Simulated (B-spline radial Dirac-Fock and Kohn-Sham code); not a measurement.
# What relativity does to the binding energies of Bh⁸²⁺

System: Bh⁸²⁺ in the configuration [Ar] 3d7 (predicted ground configuration).

Both columns are ΔSCF binding energies of the configuration average from a B-spline atomic structure program: non-relativistic Hartree-Fock with a point nucleus, and Dirac-Fock with a finite nucleus and the Coulomb interaction alone, averaged over the two j levels with weights 2j+1.

```
shell  Hartree-Fock (eV)  Dirac-Fock (eV)  shift (eV)  shift (%)
   1s           144713.9         176966.3   +32252.40     +22.29
   2s            31210.5          40629.1    +9418.60     +30.18
   2p            30540.3          33999.1    +3458.77     +11.33
   3s            12401.8          15164.0    +2762.17     +22.27
   3p            12090.5          13280.7    +1190.16      +9.84
   3d            11580.0          11736.8     +156.73      +1.35
```

Relativity binds 1s, 2s, 2p, 3s, 3p, 3d more strongly, among those listed most of all 2s in relative terms.

Values without a named source are computed, but for edge energies of neutral atoms, which are taken from tables.
